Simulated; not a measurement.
Two isomers of C2H4GaNO: A = `O[C]1([GaH2])C=N1`, B = `O=[C]1N[CH2][GaH]1`.

Program: an electronic-structure code. Geometries: PBE0-D4/def2-TZVP. ΔE: electronic, gas phase. CCSD(T)/CBS adds triple-zeta CCSD(T) − MP2 to the extrapolated MP2 energy (def2 sets, frozen cores). Functionals use def2-TZVPP. B3LYP here is the variant with VWN-RPA as its local correlation; programs differ in this. For Ga outer-core shells are correlated without core-valence functions, which leaves a few kJ/mol of doubt a bond. Scalar relativity is left out up to krypton. One conformer a species, not always the lowest. Close contacts that the SMILES don't draw, and that count in the energies: Ga···N 2.42 Å in `O=[C]1N[CH2][GaH]1`.

A:

Z-matrix (Å, degrees):
```
C
Ga 1 1.970
C 1 1.445 2 124.9
O 1 1.391 2 114.0 3 162.4
N 1 1.543 2 117.4 3 -58.0
H 2 1.563 1 121.1 3 -164.9
H 2 1.568 1 115.7 3 15.3
H 3 1.086 1 152.1 2 91.7
H 4 0.965 1 109.4 2 174.1
```

B:

Z-matrix (Å, degrees):
```
N
C 1 1.374
Ga 1 2.419 2 58.1
C 1 1.455 2 114.5 3 -0.0
H 1 1.013 2 121.1 3 180.0
O 2 1.201 1 127.2 3 180.0
H 3 1.561 2 148.9 1 -180.0
H 4 1.093 1 113.1 2 117.7
H 4 1.093 1 113.1 2 -117.7
```

**Question.** Which is lower in electronic energy at CCSD(T)/CBS, and by how much? (Estimate.)

**Answer.** The calculation gave: B, by 43.6 kcal/mol.

**Question.** Give E(B) − E(A) in kcal/mol with CCSD(T)/def2-SVP, HF/def2-TZVPP, B3LYP-D4, CCSD/def2-TZVPP, MP2/def2-TZVPP, PBE-D4, CCSD(T)/def2-TZVPP. (Estimate.)

**Answer.** Computed: CCSD(T)/def2-SVP -43.2, HF/def2-TZVPP -43.8, B3LYP-D4 -48.1, CCSD/def2-TZVPP -43.5, MP2/def2-TZVPP -44.0, PBE-D4 -49.5, CCSD(T)/def2-TZVPP -43.8. None reverses the order clearly.

**Question.** Does the order hold for the free energy at 298.15 K (harmonic terms from PBE0-D4)? (Best estimate.)

**Answer.** Computed: Yes: G(B) − G(A) = -38.6 kcal/mol, for one conformer each.

Largest T1 diagnostic: 0.017.

Leaving LDA and LC-ωPBE aside and taking each functional with its dispersion term where it has one, the values, not all of them listed here, spread over 4.8 kcal/mol, from PBE-D4 to B97M-V. LDA lies −4.0 kcal/mol from PBE without D4.

Wall times of runs on species here (9 atoms): PBE-D4/def2-TZVPP single point (2 runs), 2 to 2.3 s each; PBE0-D4/def2-TZVPP single point (2 runs), 2.5 to 2.8 s each; B3LYP-D4/def2-TZVPP single point (2 runs), 3.6 to 4.2 s each; B97M-V/def2-TZVPP single point (2 runs), 6.5 to 9 s each; PBE0-D4/def2-TZVP relaxation (2 runs), 20 s to 2.2 min each; CCSD(T)/def2-TZVPP single point (2 runs), 1.9 to 2.3 min each. They ran on 4 threads of Arm Neoverse V1 or Arm Neoverse V2. The hosts were shared, and the program was a development build.
